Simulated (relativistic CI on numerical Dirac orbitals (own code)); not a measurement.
Rg39+: q coefficients and field-shift factors

Calculated at this level of theory: Dirac-Coulomb-Breit CI, orbitals from a KLI potential per configuration, derivatives by finite differences, unscaled Slater integrals, QED left out (own radial code, finite nucleus).

CI space (outside the closed core [Kr] 4d10 4f14 5s2): 5p6.5d4, 5p6.5d3.5f, 5p5.5d5, 5p6.5d2.5f2, 5p6.5d2.6s2. Levels of other configurations are missing.

With x = (α/α₀)² − 1 an excitation energy changes as ω = ω₀ + qx; K = 2q/ω₀ is the relative enhancement. Terms are leading LS components, so labels can repeat. The field-shift factor is F = δν/δ⟨r²⟩ for the transition from the lowest level.

Lowest level 5p6.5d4 3P_0.

```csv
Level,ω₀ (cm⁻¹),q (cm⁻¹),K,F (GHz/fm²)
5p6.5d4 5D_1,278075,309500,2.23,110
5p6.5d4 3F_4,315638,308500,1.95,113
5p6.5d4 5D_2,322549,313400,1.94,115
5p6.5d4 3F_3,331224,311800,1.88,115
5p6.5d4 5D_2,579832,614500,2.12,220
5p6.5d4 5D_0,580098,618300,2.13,222
5p6.5d4 3H_4,592579,618900,2.09,223
5p6.5d4 5D_3,595545,619400,2.08,223
5p6.5d4 3H_5,609688,616900,2.02,224
5p6.5d4 3D_1,619416,620600,2,226
5p6.5d4 1I_6,621135,616800,1.99,225
5p6.5d4 3F_3,627905,615800,1.96,225
5p6.5d4 3G_4,633599,618500,1.95,226
```

At this charge energies of transitions that change n are usually good to better than 1 %, and those within a shell (Δn = 0) to a few per cent. Terms inside the open d or f shell come out 10 to 20 % too wide with unscaled integrals.
